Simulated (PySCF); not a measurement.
## How methods differ on the ionisation energy of At⁺

At⁺ [Xe] 4f14 5d10 6s2 6p4 (3P) → At²⁺ [Xe] 4f14 5d10 6s2 6p3 (4S), as a difference of total energies. Calculation: PySCF 2.14, in ANO-RCC-VTZP; scalar relativity by spin-free X2C-1e. Correlated levels: valence and next inner shell: [Kr] 4d10 4f14 frozen. The calculations carry no spin-orbit coupling.

```csv
method,ionisation energy (eV),difference from reference (eV)
UHF,16.690,-1.190
MP2 (valence and next inner shell),17.607,-0.273
SCS-MP2 (valence and next inner shell),17.602,-0.278
CCSD (valence and next inner shell),17.653,-0.227
CCSD(T) (valence and next inner shell),17.701,-0.179
```

Reference: 17.88 ± 0.02 eV (semi-empirical (NIST evaluation); NIST Atomic Spectra Database, ionization energies).

Spin-orbit coupling is strong in these open shells (close to jj coupling). The scalar numbers leave it out and a first-order estimate fails, so it can dominate the gap to the real levels.

Errors of the correlated levels include the incompleteness of this basis and the frozen core.
